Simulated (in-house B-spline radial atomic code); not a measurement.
Orbital energies and mean radii along the 37-electron series, configuration 1s2 2s2 2p6 3s2 3p6 3d10 4s2 4p6 4d3/2(1). The effective charge is n√(-2ε), a non-relativistic measure. Computed with an all-electron radial atomic-structure program (B-spline basis): Dirac-Hartree-Fock, jj configuration that fills j = l - 1/2 first, finite nuclei.

```json
{"ion": "Rn49+", "Z": "86", "energy of 3d3/2 (Eh)": "-202.34", "mean radius of 3d3/2 (bohr)": "0.14454", "energy of 3d5/2 (Eh)": "-197.26", "mean radius of 3d5/2 (bohr)": "0.14935", "effective charge of 3d3/2": "60.35"}
{"ion": "Fr50+", "Z": "87", "energy of 3d3/2 (Eh)": "-209.34", "mean radius of 3d3/2 (bohr)": "0.14235", "energy of 3d5/2 (Eh)": "-203.98", "mean radius of 3d5/2 (bohr)": "0.14721", "effective charge of 3d3/2": "61.386"}
{"ion": "Ra51+", "Z": "88", "energy of 3d3/2 (Eh)": "-216.47", "mean radius of 3d3/2 (bohr)": "0.14022", "energy of 3d5/2 (Eh)": "-210.8", "mean radius of 3d5/2 (bohr)": "0.14512", "effective charge of 3d3/2": "62.421"}
{"ion": "Ac52+", "Z": "89", "energy of 3d3/2 (Eh)": "?", "mean radius of 3d3/2 (bohr)": "?", "energy of 3d5/2 (Eh)": "?", "mean radius of 3d5/2 (bohr)": "?", "effective charge of 3d3/2": "?"}
{"ion": "Th53+", "Z": "90", "energy of 3d3/2 (Eh)": "?", "mean radius of 3d3/2 (bohr)": "?", "energy of 3d5/2 (Eh)": "?", "mean radius of 3d5/2 (bohr)": "?", "effective charge of 3d3/2": "?"}
{"ion": "Pa54+", "Z": "91", "energy of 3d3/2 (Eh)": "?", "mean radius of 3d3/2 (bohr)": "?", "energy of 3d5/2 (Eh)": "?", "mean radius of 3d5/2 (bohr)": "?", "effective charge of 3d3/2": "?"}
{"ion": "U55+", "Z": "92", "energy of 3d3/2 (Eh)": "-246.19", "mean radius of 3d3/2 (bohr)": "0.13224", "energy of 3d5/2 (Eh)": "-239.21", "mean radius of 3d5/2 (bohr)": "0.13733", "effective charge of 3d3/2": "66.569"}
{"ion": "Np56+", "Z": "93", "energy of 3d3/2 (Eh)": "-253.93", "mean radius of 3d3/2 (bohr)": "0.13037", "energy of 3d5/2 (Eh)": "-246.59", "mean radius of 3d5/2 (bohr)": "0.13551", "effective charge of 3d3/2": "67.608"}
{"ion": "Pu57+", "Z": "94", "energy of 3d3/2 (Eh)": "-261.8", "mean radius of 3d3/2 (bohr)": "0.12855", "energy of 3d5/2 (Eh)": "-254.08", "mean radius of 3d5/2 (bohr)": "0.13373", "effective charge of 3d3/2": "68.647"}
{"ion": "Am58+", "Z": "95", "energy of 3d3/2 (Eh)": "-269.79", "mean radius of 3d3/2 (bohr)": "0.12677", "energy of 3d5/2 (Eh)": "-261.68", "mean radius of 3d5/2 (bohr)": "0.132", "effective charge of 3d3/2": "69.687"}
{"ion": "Cm59+", "Z": "96", "energy of 3d3/2 (Eh)": "-277.91", "mean radius of 3d3/2 (bohr)": "0.12504", "energy of 3d5/2 (Eh)": "-269.39", "mean radius of 3d5/2 (bohr)": "0.13031", "effective charge of 3d3/2": "70.727"}
{"ion": "Bk60+", "Z": "97", "energy of 3d3/2 (Eh)": "-286.15", "mean radius of 3d3/2 (bohr)": "0.12334", "energy of 3d5/2 (Eh)": "-277.21", "mean radius of 3d5/2 (bohr)": "0.12867", "effective charge of 3d3/2": "71.768"}
{"ion": "Cf61+", "Z": "98", "energy of 3d3/2 (Eh)": "-294.52", "mean radius of 3d3/2 (bohr)": "0.12169", "energy of 3d5/2 (Eh)": "-285.14", "mean radius of 3d5/2 (bohr)": "0.12706", "effective charge of 3d3/2": "72.81"}
{"ion": "Es62+", "Z": "99", "energy of 3d3/2 (Eh)": "-303.01", "mean radius of 3d3/2 (bohr)": "0.12007", "energy of 3d5/2 (Eh)": "-293.18", "mean radius of 3d5/2 (bohr)": "0.1255", "effective charge of 3d3/2": "73.853"}
```

**Question.** Fill in the row of Ac52+.

**Answer.** energy of 3d3/2 (Eh): -223.71; mean radius of 3d3/2 (bohr): 0.13814; energy of 3d5/2 (Eh): -217.74; mean radius of 3d5/2 (bohr): 0.14309; effective charge of 3d3/2: 63.457.

**Question.** Fill in the row of Th53+.

**Answer.** energy of 3d3/2 (Eh): -231.08; mean radius of 3d3/2 (bohr): 0.13612; energy of 3d5/2 (Eh): -224.79; mean radius of 3d5/2 (bohr): 0.14112; effective charge of 3d3/2: 64.494.

**Question.** Fill in the row of Pa54+.

**Answer.** energy of 3d3/2 (Eh): -238.58; mean radius of 3d3/2 (bohr): 0.13416; energy of 3d5/2 (Eh): -231.94; mean radius of 3d5/2 (bohr): 0.1392; effective charge of 3d3/2: 65.531.

**Question.** How does the screening of 3d3/2 change?

**Answer.** Z less the effective charge goes from 25.65 at Z = 86 to 25.15 at Z = 99; as the effective charge is taken from the energy by the non-relativistic formula, relativistic binding enters this too.

Run times: 14 timed runs behind this took 0.33 to 0.54 s of wall time each (median 0.51 s), on one thread (processor not recorded).
